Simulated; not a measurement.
Basis sets compared for cis-Ni(NH3)2(tfac)2 (C10H14F6N2NiO4). Total charge 0; triplet. Geometry PBE-D4/def2-SVP. The program on 2 threads of AMD EPYC 7R13 on a shared host and a share (18 GiB) of an NVIDIA H100 80GB HBM3; times are rough, and most runs start from earlier orbitals.

Cartesian coordinates in Å:
```
Ni 0.344 -1.118 0.402
N 1.180 -1.700 2.231
H 0.447 -2.121 2.818
H 1.451 -0.815 2.680
H 2.005 -2.313 2.242
N 0.350 -2.979 -0.571
H 0.140 -3.858 -0.081
H 1.282 -3.061 -1.002
H -0.324 -2.887 -1.342
O 0.363 0.800 1.105
C 1.009 1.725 0.517
C 0.538 3.140 0.771
C 2.101 1.525 -0.378
C 2.593 0.270 -0.760
C 3.819 0.215 -1.692
F 4.846 -0.419 -1.073
F 4.266 1.433 -2.074
F 3.529 -0.485 -2.812
O 2.172 -0.888 -0.437
H 0.089 3.215 1.779
H -0.258 3.368 0.030
H 1.342 3.891 0.648
H 2.590 2.412 -0.798
O -1.453 -1.420 1.297
C -2.496 -0.757 0.997
C -3.632 -0.803 2.000
C -2.659 0.036 -0.175
C -1.687 0.176 -1.179
C -1.970 1.165 -2.328
F -1.174 2.259 -2.189
F -3.251 1.603 -2.363
F -1.693 0.612 -3.525
O -0.545 -0.374 -1.271
H -3.410 -0.095 2.826
H -3.697 -1.814 2.446
H -4.607 -0.521 1.559
H -3.601 0.584 -0.300
```

Single mean-field runs in def2-SVP, def2-TZVP are fitted with def2-universal-jkfit.

Binding counts from free atoms (Ni triplet, N quartet, H doublet, O triplet, C triplet, F doublet) in the same basis, without a counterpoise term.

```tsv
level	functions	energy (Eh)	HOMO (eV)	LUMO (eV)	binding per atom (eV)	wall time
PBE-D4/def2-SVP	409	-2904.5345	-4.17	-2.25	4.72	7 s
PBE0-D4/def2-SVP	409	-2904.5597	-6.18	-1.29	4.55	9 s
```

(1) Estimate the rows for PBE-D4/def2-TZVP, PBE0-D4/def2-TZVP (with forces).

## Answers

(1) 
| level | functions | energy (Eh) | HOMO (eV) | LUMO (eV) | binding per atom (eV) | wall time |
| --- | --- | --- | --- | --- | --- | --- |
| PBE-D4/def2-TZVP | 811 | -2906.3655 | -4.51 | -2.63 | 4.60 | 7.5 s |
| PBE0-D4/def2-TZVP (with forces) | 811 | -2906.3732 | -6.36 | -1.50 | 4.45 | 12 s |
